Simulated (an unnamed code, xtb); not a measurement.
System: C4H7O (charge -1, singlet). It need not be the lowest isomer of its formula. Whether it binds its extra electron was not tested at this geometry. 
Structure (B3LYP-D3(BJ)/def2-TZVP (unnamed code) minimum search):
```xyz
12

C     -0.9446    -1.0372    -0.4748
C      0.2879    -0.1471    -0.4254
C      1.5656    -0.8922    -0.0785
C      0.1083     1.1234     0.6000
O     -1.0502     1.5436     0.6199
H     -1.0338    -1.6115     0.4561
H     -1.8319    -0.3993    -0.5486
H     -0.9478    -1.7565    -1.3044
H      0.4173     0.3559    -1.3968
H      1.8487    -1.6553    -0.8148
H      2.3870    -0.1748     0.0271
H      1.4590    -1.3894     0.8940
```
Charge -1, spin multiplicity 1.

Harmonic wavenumbers from GFN2-xTB (xtb, at its own minimum), cm⁻¹: 82, 164, 191, 225, 296, 407, 496, 672, 904, 928, 969, 975, 1135, 1153, 1219, 1329, 1379, 1395, 1506, 1512, 1515, 1521, 1533, 2821, 2844, 2866, 2959, 2967, 2978, 2999.

Give the harmonic wavenumbers at B3LYP-D3(BJ)/def2-TZVP (unnamed code, finite differences of forces, unscaled).

50, 187, 203, 278, 325, 411, 477, 671, 853, 919, 948, 964, 1133, 1164, 1211, 1336, 1358, 1378, 1470, 1481, 1488, 1488, 1587, 2935, 2961, 2970, 3001, 3010, 3030, 3037 cm⁻¹. Zero-point energy 60.5 kcal/mol.

From these and the geometry, give the ideal-gas thermochemistry at 298.15 K and 1 atm (rigid rotor, harmonic oscillator).

Point group C1, rotational symmetry number 1. Rotational constants 8.143, 3.946, 2.876 GHz. S(trans) 38.70, S(rot) 25.66, S(vib) 14.79, S(elec, spin only) 0.00, S 79.1 cal/(mol K). H(298) - H(0) 4.75 kcal/mol; G - E(el) 41.7 kcal/mol.
